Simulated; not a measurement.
`FC(F)(F)[O][GeH3]` → `OC(F)(F)F` + `[GeH2]` at 600 K and 1 bar (germylene loss).

Program: an electronic-structure code. Geometries: PBE0-D4/def2-TZVP. ΔE: electronic, gas phase. CCSD(T)/CBS adds triple-zeta CCSD(T) − MP2 to the extrapolated MP2 energy (def2 sets, frozen cores). For Ge outer-core shells are correlated without core-valence functions, which leaves a few kJ/mol of doubt a bond. Scalar relativity is left out up to krypton. One conformer a species, not always the lowest.

| species | CCSD(T)/CBS energy (Eh) | H − E (kJ/mol) | S (J/(mol·K)) |
| --- | --- | --- | --- |
| `FC(F)(F)[O][GeH3]` | -2490.53861 | 172.9 | 452.4 |
| `OC(F)(F)F` | -413.21409 | 116.8 | 349.1 |
| `[GeH2]` | -2077.24753 | 50.4 | 247.2 |

H − E and S are ideal-gas, rigid-rotor, harmonic terms from PBE0-D4/def2-TZVP, for one conformer and one mirror image of each species. 1 Eh = 2625.50 kJ/mol, R = 8.31446 J/(mol·K).

Question: By hand: ΔE, ΔH, ΔS and ΔG.

Answer: ΔE = (-413.21409) + (-2077.24753) − (-2490.53861) = 0.07699 Eh = 202.1 kJ/mol. Δ(H − E) = 116.8 + 50.4 − 172.9 = -5.7, so ΔH = 196.4 kJ/mol. ΔS = 349.1 + 247.2 − 452.4 = 143.9 J/(mol·K). ΔG = 196.4 − 600 × (143.9)/1000 = 110.1 kJ/mol.

Question: By hand: the equilibrium constant, and the temperature at which ΔG would vanish if ΔH and ΔS stayed fixed.

Answer: log₁₀ K = −ΔG/(RT ln 10) = -9.6. ΔG = 0 at ΔH/ΔS = 1365 K.

The number of gas molecules changes by +1, which sets the sign of ΔS. A doubt of 5 kJ/mol in ΔE shifts log₁₀ K by 0.4 here. Other conformers and mirror images would add mixing entropy, several J/(mol·K) or more a flexible species. Modes under 60 cm⁻¹, often nearly free rotors, make the harmonic entropy too high. These are equilibria of isolated gas molecules and say nothing of rates. Largest T1 diagnostic: 0.012 (customary marks: 0.02 for closed shells, 0.045 for open ones).

Wall times of runs on species here (3 to 9 atoms): PBE0-D4/def2-TZVP relaxation (3 runs), 2.7 to 54 s each; PBE0-D4/def2-TZVP vibrational analysis (3 runs), 3 s to 3.1 min each. They ran on 2 to 4 threads of Arm Neoverse V1 (where recorded). Some hosts were shared with other jobs. The program was a development build.
